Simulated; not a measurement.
Calculated with an electronic-structure code (gas phase, PBE0-D4/def2-TZVP geometries, no zero-point term in ΔE). CCSD(T)/CBS is the MP2 limit (def2-TZVPP, def2-QZVPP) plus CCSD(T) − MP2 in def2-TZVPP, frozen cores. Functionals use def2-TZVPP. B3LYP here is the variant with VWN-RPA as its local correlation; programs differ in this. For Ge, Se outer-core shells are correlated without core-valence functions, which leaves a few kJ/mol of doubt a bond. Scalar relativity is left out up to krypton. Each species was taken in one conformer, which may not be the lowest.

Reaction (ligand exchange at a Ge–Se bond): `[SiH3][Se][GeH3]` + ethanol → `CC[O][GeH3]` + `[SiH3][SeH]`

```
             level  ΔE (eV)
       LDA (SPW92)     0.44
           BLYP-D4     0.37
           ωB97M-V     0.41
          PBE-QIDH     0.46
             B3LYP     0.36
           r2SCAN0     0.45
     HF/def2-TZVPP     0.32
SCS-MP2/def2-QZVPP     0.36
```

(1) What does CCSD(T)/CBS give? (Best estimate.)

(2) What do rigid-rotor, harmonic-oscillator terms from PBE0-D4/def2-TZVP frequencies (298.15 K, 1 bar) make of the CCSD(T)/CBS value? (Estimate.)

Largest T1 diagnostic among the species: 0.011.

## Answers

(1) The program gave: +0.42 eV. The listed levels differ from it by 0.02, -0.05, -0.01, 0.04, -0.06, 0.03, -0.10, -0.06 eV.

(2) The calculation gave: ΔZPE = -0.09 eV, ΔH = +0.32 eV, ΔS = -9 J/(mol·K), ΔG = +0.35 eV. Modes under 50 cm⁻¹ make the entropy rough.

From r2SCAN to r2SCAN0 (25 % exact exchange), in def2-TZVPP and without D4, ΔE moves by +0.04 eV. The D4 term adds +0.03 eV with B3LYP and +0.02 eV with PBE0; it sums over pairs of atoms, weighted by their polarisabilities, and B3LYP, whose exchange is more repulsive, gets the larger term.

CCSD(T)/CBS has its own doubt, a few kJ/mol and more with outer-core shells, so smaller differences from it don't rank the levels.

Wall times of runs on species here (6 to 12 atoms): BLYP-D4/def2-TZVPP single point (4 runs), 0.95 to 2.2 s each; PBE0-D4/def2-TZVPP single point (4 runs), 1.4 to 3.3 s each; wB97M-V/def2-TZVPP single point (4 runs), 4.6 to 13 s each; PBE0-D4/def2-TZVP relaxation (4 runs), 6.5 to 21 s each; CCSD(T)/def2-TZVPP single point (4 runs), 10 s to 4.1 min each; PBE0-D4/def2-TZVP vibrational analysis (4 runs), 33 s to 2.9 min each. They ran on 2 to 4 threads of Arm Neoverse V1 or Intel Xeon Platinum 8581C (where recorded). Some hosts were shared, and the program was a development build.
